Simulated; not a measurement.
Reactions of C2H9NSi (`CC[SiH2]N`).

Computed with an electronic-structure code on PBE0-D4/def2-TZVP structures; ΔE is electronic, products minus reactants. CCSD(T)/CBS adds triple-zeta CCSD(T) − MP2 to the extrapolated MP2 energy (def2 sets, frozen cores). This one scheme is used for every species. Triplets are unrestricted, without spin–orbit coupling. For Se outer-core shells are correlated without core-valence functions, which leaves a few kJ/mol of doubt a bond. Scalar relativity is left out up to krypton. One conformer a species, not always the lowest.

Order these by ΔE at CCSD(T)/CBS, lowest first. (Best estimate.)
A. `CC[SiH2]N` → `N[SiH3]` + ethylene
B. `CC[SiH2]N` + H₂Se → `N[SiH2]C[SeH]` + CH₄
C. `CC[SiH2]N` + `N[Si](O)(Cl)Cl` → `N[SiH2]O[Si](N)(Cl)Cl` + ethane
D. `CC[SiH2]N` → `[CH2]` (triplet) + `C[SiH2]N`
E. `CC[SiH2]N` + `C[Si](O)([SiH3])Cl` → `CC[SiH2][SiH3]` + `C[Si](N)(O)Cl`
F. `CC[SiH2]N` → `CCN` + `[SiH2]`
G. `CC[SiH2]N` + `O=CO` → `N[SiH2]OC=O` + ethane
H. `CC[SiH2]N` → H₂ + `CC[Si]N`

C (-33.6 kcal/mol), G (-26.1 kcal/mol), E (-7.9 kcal/mol), B (-4.5 kcal/mol), A (+33.7 kcal/mol), H (+41.7 kcal/mol), F (+83.1 kcal/mol), D (+101.5 kcal/mol).

Largest T1 diagnostic: 0.016, for `O=CO`.

Wall times of runs on species here: PBE0-D4/def2-TZVP vibrational analysis (16 runs), 0.15 s to 4.2 min each. They ran on 2 to 4 threads of various AMD EPYC and Arm Neoverse processors (where recorded). Some shared hosts; development build.
